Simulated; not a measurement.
Consider the substitution at a C–Al bond: `[CH3][AlH][BH]O` + `[SiH3]S` → `CS[SiH3]` + `O[BH][AlH2]`.

Program: an electronic-structure code. Geometries: PBE0-D4/def2-TZVP. ΔE: electronic, gas phase. CBS: MP2 limit from def2 TZ/QZ plus the TZ coupled-cluster correction, frozen cores. DFT in def2-TZVPP. B3LYP here is the variant with VWN-RPA as its local correlation; programs differ in this. Each species was taken in one conformer, which may not be the lowest.

`[CH3][AlH][BH]O`:

```xyz
10

C    -0.493   -1.054    1.223
Al    0.942   -0.174    0.210
B     0.460    1.199   -1.403
O    -0.824    1.486   -1.736
H    -0.423   -0.793    2.286
H    -1.508   -0.813    0.895
H    -0.383   -2.143    1.174
H     2.441   -0.518    0.637
H     1.266    1.778   -2.086
H    -1.478    1.031   -1.199
```

`[SiH3]S`:

```xyz
6

Si    0.321    0.310   -0.282
S    -0.981   -1.342    0.099
H    -0.374    1.609   -0.098
H     0.731    0.152   -1.697
H     1.516    0.278    0.599
H    -1.213   -1.007    1.379
```

`CS[SiH3]`:

```xyz
9

C     0.133    0.952    1.182
S    -0.103   -0.841    1.012
Si   -0.136   -0.978   -1.107
H     1.072    1.269    0.728
H     0.169    1.165    2.250
H    -0.698    1.501    0.741
H    -0.325   -2.413   -1.431
H     1.137   -0.483   -1.696
H    -1.249   -0.173   -1.679
```

`O[BH][AlH2]`:

Z-matrix (Å, degrees):
```
B
Al 1 2.147
O 1 1.358 2 119.1
H 1 1.212 2 123.6 3 -180.0
H 2 1.595 1 121.6 3 91.6
H 2 1.595 1 121.6 3 -90.9
H 3 0.962 1 113.8 2 -180.0
```

Q: Is it downhill or uphill in electronic energy at CCSD(T)/CBS, and by how much? (Estimate.)

A: The calculation gave: Uphill: ΔE = +0.53 eV.

Q: What do these levels give: LDA (SPW92), B3LYP, BHLYP, CAM-B3LYP, SCS-MP2/def2-TZVPP, CCSD/def2-TZVPP? (An estimate is asked.)

A: Computed: LDA (SPW92) 0.52, B3LYP 0.52, BHLYP 0.50, CAM-B3LYP 0.52, SCS-MP2/def2-TZVPP 0.51, CCSD/def2-TZVPP 0.54 eV.

Q: What do rigid-rotor, harmonic-oscillator terms from PBE0-D4/def2-TZVP frequencies (298.15 K, 1 bar) make of the CCSD(T)/CBS value? (Best estimate.)

A: The calculation gave: ΔZPE = +0.01 eV, ΔH = +0.53 eV, ΔS = -18 J/(mol·K), ΔG = +0.59 eV. Modes under 50 cm⁻¹ make the entropy rough.

Largest T1 diagnostic among the species: 0.014.

Leaving LDA and LC-ωPBE aside and taking each functional with its dispersion term where it has one, the values, not all of them listed here, spread over 0.10 eV, from revPBE-D4 to r2SCAN-D4. At CCSD(T), def2-SVP lies −0.05 eV from the extrapolated value and def2-TZVPP +0.01 eV. The D4 term adds −0.03 eV with B3LYP and −0.02 eV with PBE0; it sums over pairs of atoms, weighted by their polarisabilities, and B3LYP, whose exchange is more repulsive, gets the larger term.

Wall-clock times of runs on species here (6 to 10 atoms): CCSD(T)/def2-SVP single point (4 runs), 0.45 to 3.4 s each; LC-wPBE/def2-TZVPP single point (3 runs), 0.75 to 3.3 s each; PBE-D4/def2-TZVPP single point (4 runs), 0.7 to 3.3 s each; r2SCAN-D4/def2-TZVPP single point (4 runs), 1.2 to 6 s each; PBE0-D4/def2-TZVP relaxation (4 runs), 6 s to 4.4 min each; PBE0-D4/def2-TZVP vibrational analysis (4 runs), 17 s to 2.4 min each. They ran on 2 to 4 threads of various AMD EPYC and Arm Neoverse processors (where recorded). Some hosts were shared with other jobs. The program was a development build.
